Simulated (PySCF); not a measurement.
Gas-phase reaction: 3 GaF₃ + 5 C₃H₆ (propylene) ⇌ 3 Ga(CH₃)₃ + 3 C₂HF₃

Computed with PySCF and rigid-rotor harmonic-oscillator thermochemistry at 1 bar. † marks an energy on the PBE0/def2-TZVP geometry and frequencies; other levels use their own. MP2 and CCSD(T) freeze the core. 6-31G* has spherical d functions here. All species are closed-shell singlets. B3LYP is the form with VWN-RPA correlation. Ga: all electrons, no relativistic terms. MP2 isn't extrapolated to the basis-set limit. CCSD(T) isn't extrapolated to the basis-set limit.

```csv
level,"ΔH°(298 K), kJ"
B3LYP/6-31G*,903
BLYP/def2-TZVP†,?
CCSD(T)/def2-SVP†,1065
HF/6-31G*,1063
M06-2X/def2-TZVP†,990
MP2/def2-TZVPP†,?
PBE0/def2-QZVP†,903
PBE0/def2-SVP†,819
PBE0/def2-TZVP,?
LDA/def2-TZVP†,?
ωB97M-V/def2-TZVP†,921
```

**Question.** Some entries are withheld; supply them.

**Answer.** 
- BLYP/def2-TZVP†, ΔH°(298 K), kJ: 984
- MP2/def2-TZVPP†, ΔH°(298 K), kJ: 1049
- PBE0/def2-TZVP, ΔH°(298 K), kJ: 881
- LDA/def2-TZVP†, ΔH°(298 K), kJ: 709
